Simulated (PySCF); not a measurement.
# Telling isomers of C$_{7}$H$_{10}$Si apart by NMR

[PySCF: structure optimised with GFN2-xTB; σ from GIAO-PBE0/pcSseg-1; relativity neglected; one conformer; in vacuum; fast rotation and ring inversion assumed for equivalent nuclei]

Referencing at the same level of theory: 1H and 13C vs TMS. Where no couplings were computed, multiplicities follow the n + 1 count of equivalent neighbours, and m marks all less simple cases (inequivalent or close neighbours, rings, F or P nearby). Shifts are as computed. Against solution values, carbons near 30 ppm lie about +3 ppm off and those near 130 ppm about +5 ppm. Of 1211 compounds with measured shifts, 218 miss one by over three times the rms of a fit or turn the order of signals round; such compounds aren't used in these exercises.

(1) Tabulate the signals of `C=C(C)C1=CC=C[SiH2]1`, `C#C[C@@H]1CC[Si@H]1C=C`, `Cc1ccccc1[SiH3]`, `C[SiH2]c1ccccc1`, `C#C[C@@]1(C=C)[SiH2][C@@H]1C` and their relative energies.

(2) What is the quickest way to tell C=C(C)C1=CC=C[SiH2]1 from Cc1ccccc1[SiH3]?

(3) What is the quickest way to tell Cc1ccccc1[SiH3] from C#C[C@@]1(C=C)[SiH2][C@@H]1C?

(4) What is the quickest way to tell C=C(C)C1=CC=C[SiH2]1 from C#C[C@@]1(C=C)[SiH2][C@@H]1C?

## Answers

(1) 
```tsv
SMILES	carbon types	δC	δH	E rel. (kcal/mol)
C=C(C)C1=CC=C[SiH2]1	2×C 3×CH 1×CH2 1×CH3	157.3, 154.7, 151.2, 147.7, 132.1, 124.9, 22.6	7.27 (m, 1H), 6.85 (d, 1H), 6.10 (m, 1H), 5.42 (m, 1H), 5.35 (m, 1H), 4.77 (m, 2H), 2.02 (s, 3H)	40.6
C#C[C@@H]1CC[Si@H]1C=C	1×C 3×CH 3×CH2	144.5, 144.0, 91.8, 75.5, 29.6, 20.9, 12.5	6.58 (m, 1H), 6.47 (m, 1H), 6.28 (m, 1H), 5.07 (m, 1H), 2.65 (m, 1H), 2.64 (m, 1H), 2.24 (m, 1H), 1.69 (d, 1H), 1.45 (m, 1H), 1.43 (m, 1H)	76.0
Cc1ccccc1[SiH3]	2×C 4×CH 1×CH3	150.2, 142.7, 136.7, 134.6, 134.1, 130.4, 25.2	7.86 (d, 1H), 7.63 (m, 1H), 7.51 (m, 1H), 7.45 (m, 1H), 4.50 (s, 3H), 2.56 (s, 3H)	7.3
C[SiH2]c1ccccc1	1×C 5×CH 1×CH3	140.7, 140.6, 135.0, 133.2, -3.1	7.85 (d, 2H), 7.66 (m, 1H), 7.65 (m, 2H), 4.75 (q, 2H), 0.30 (t, 3H)	0.0
C#C[C@@]1(C=C)[SiH2][C@@H]1C	2×C 3×CH 1×CH2 1×CH3	140.8, 119.6, 91.3, 77.4, 26.0, 23.8, 15.8	6.08 (m, 1H), 5.79 (m, 1H), 5.53 (m, 1H), 3.17 (m, 1H), 2.78 (m, 1H), 1.83 (s, 1H), 1.77 (m, 1H), 1.45 (d, 3H)	94.6
```

Energies are electronic energies at PBE0/pcSseg-1 on these geometries, without zero-point or thermal terms, each for the one conformer computed, which needn't be the lowest.

(2) Both give the same number of carbon signals, but DEPT or the intensities differ. The first has a terminal =CH2 carbon at 124.9 ppm, the second a substituted aromatic carbon (C) at 134.6 ppm. Their most deshielded carbons lie at 157.3 and 150.2 ppm. In the proton spectra the most deshielded non-exchanging signals are 7.27 (m, 1H) and 7.86 (d, 1H).

(3) Both give the same number of carbon signals, but DEPT or the intensities differ. The first has a substituted aromatic carbon (C) at 150.2 ppm, the second a terminal =CH2 carbon at 119.6 ppm. Their most deshielded carbons lie at 150.2 and 140.8 ppm. In the proton spectra the most deshielded non-exchanging signals are 7.86 (d, 1H) and 6.08 (m, 1H).

(4) Both give the same number of carbon signals, with the same numbers of each carbon type, so the positions decide. The first has a fully substituted alkene carbon (C) at 154.7 ppm, the second a three-membered-ring carbon (CH) at 26.0 ppm. Their most deshielded carbons lie at 157.3 and 140.8 ppm. In the proton spectra the most deshielded non-exchanging signals are 7.27 (m, 1H) and 6.08 (m, 1H).

Cost: 5 timed runs behind this (PBE0/pcSseg-1 NMR shielding; inputs of 18 atoms) took 19 to 94 s of wall time each (median 30 s), on one thread of various AMD EPYC, Arm Neoverse and Intel Xeon processors (where recorded). Some hosts were shared with other jobs.
